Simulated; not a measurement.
Calculated with an electronic-structure code (gas phase, PBE0-D4/def2-TZVP geometries, no zero-point term in ΔE). CCSD(T)/CBS is the MP2 limit (def2-TZVPP, def2-QZVPP) plus CCSD(T) − MP2 in def2-TZVPP, frozen cores. This one scheme is used for every species. Functionals use def2-TZVPP. Each species was taken in one conformer, which may not be the lowest.

Consider the formal exchange of groups at the Al–B bond: `[CH3][Al]([SiH3])[BH]O` + `[AlH3]` → `[CH3][Al]([AlH2])[SiH3]` + `BO`.

`[CH3][Al]([SiH3])[BH]O`:

```xyz
13

C     1.124    1.010   -1.781
Al   -0.015    0.252   -0.383
Si    1.038   -1.031    1.460
B    -2.174    0.357   -0.193
O    -2.766   -0.262    0.857
H     1.664    0.215   -2.308
H     1.889    1.664   -1.350
H     0.566    1.585   -2.524
H     1.796   -2.232    1.000
H    -0.001   -1.549    2.411
H     1.975   -0.219    2.293
H    -2.948    0.916   -0.927
H    -2.149   -0.708    1.446
```

`[AlH3]`:

```xyz
4

Al    0.000    0.000    0.000
H     0.988    0.708    1.019
H    -0.528    0.789   -1.271
H    -0.461   -1.496    0.252
```

`[CH3][Al]([AlH2])[SiH3]`:

Cartesian coordinates in Å:
```
C -1.846 0.954 -0.390
Al -0.224 -0.105 -0.070
Al -0.057 -2.673 -0.389
Si 1.787 1.125 0.672
H -1.644 1.725 -1.142
H -2.707 0.373 -0.724
H -2.128 1.487 0.525
H -0.371 -3.697 0.796
H 0.400 -3.332 -1.770
H 1.556 2.563 0.999
H 2.838 1.085 -0.390
H 2.398 0.495 1.881
```

`BO`:

Z-matrix (Å, degrees):
```
B
O 1 1.348
H 1 1.196 2 116.8
H 1 1.202 2 120.7 3 -180.0
H 2 0.961 1 113.5 3 180.0
```

| level | ΔE (eV) |
| --- | --- |
| PBE-D4 | -0.52 |
| B2PLYP | -0.50 |
| HF/def2-TZVPP | -0.57 |
| CCSD/def2-TZVPP | -0.51 |

Task: What does CCSD(T)/CBS give? (An estimate is asked.)

Result: Computed: -0.49 eV. The listed levels differ from it by -0.03, -0.01, -0.08, -0.02 eV.

Largest T1 diagnostic among the species: 0.014.

In def2-TZVPP, CCSD(T) changes the Hartree–Fock value by +0.07 eV (the triples alone add +0.01 eV) and MP2 changes it by +0.09 eV.

CCSD(T)/CBS has its own doubt, a few kJ/mol and more with outer-core shells, so smaller differences from it don't rank the levels.

Wall-clock times of runs on species here (4 to 13 atoms): PBE-D4/def2-TZVPP single point (4 runs), 0.4 to 2.8 s each on 2 to 4 threads; PBE0-D4/def2-TZVPP single point (4 runs), 0.35 to 4.3 s each on 2 to 4 threads; PBE0-D4/def2-TZVP vibrational analysis (3 runs), 6 s to 4.4 min each on 2 to 4 threads; MP2/def2-QZVPP single point (2 runs), 24 to 54 s each on 4 threads; CCSD(T)/def2-TZVPP single point (4 runs), 0.85 s to 3 min each on 2 to 4 threads; PBE0-D4/def2-TZVP relaxation (4 runs), 1.1 s to 3.3 min each on 2 to 4 threads. They ran on Arm Neoverse V1 or Intel Xeon Platinum 8375C (where recorded). Some hosts were shared with other jobs. The program was a development build.
